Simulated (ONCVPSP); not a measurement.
# Plane-wave convergence, ONCV potential for neodymium

Nd (Z = 60), optimised norm-conserving Vanderbilt (ONCV), made with ONCVPSP 4.0.1 (PBE, scalar-relativistic). Core [Kr] 4d10, reference 4f4 5s2 5p6 6s1.75 6p0.25. Waves: 5s+6s: rc 2.65 bohr, ncon 5, nbas 9, qcut 5.6 1/bohr, 2 projectors; 5p+6p: rc 3.25 bohr, ncon 4, nbas 7, qcut 4.5 1/bohr, 2 projectors; d scattering state at 0.31 Ha: rc 3.00 bohr, ncon 3, nbas 6, qcut 3.3 1/bohr, 2 projectors, debl 3.6 Ha; 4f: rc 1.70 bohr, ncon 4, nbas 9, qcut 10.8 1/bohr, 2 projectors, debl 1.3 Ha. Local part: polynomial inside 1.40 bohr (lpopt 5, dvloc0 0 Ha). Core correction: polynomial model core, fcfact 0.15.

In the d channel the program set the typed energies aside and used -0.079, 3.521 Ha.

Question: For each optimised wave give the share of its norm inside rc, the residual kinetic energy above qcut (Ha) and the cutoffs (Ha) for errors of 10, 1, 0.1 and 0.01 mHa per electron.

Answer:

```csv
wave,norm inside rc,residual KE,10 mHa,1 mHa,0.1 mHa,0.01 mHa
5s,0.978,4.5e-07,7.3,10.1,12.1,13.6
6s,0.094,4.5e-07,4.7,8.8,11.4,13.4
5p,0.980,5.2e-08,4.5,5.9,7.1,8.2
6p,0.065,1.2e-08,2.7,4.4,5.8,6.8
d projector 1,0.522,4.7e-04,3.7,5.2,11.9,21.3
d projector 2,0.150,1.6e-01,7.8,19.6,31.0,62.0
4f,0.845,5.2e-05,40.7,46.9,53.7,not reached
f projector 2,0.173,7.4e-06,41.3,48.1,53.2,58.6
```

The occupied waves need 47 Ha and 54 Ha for 1 and 0.1 mHa. Note: no bound ghost flagged; GHOST(+) flagged for s at 26.3 eV, d at 104.0 eV. Tests left out (the all-electron energies of this program are off by 10 to 40 meV for near-neutral 4f atoms).

Cost: the ONCVPSP run behind this took 8.2 s of wall time on one thread (processor not recorded).
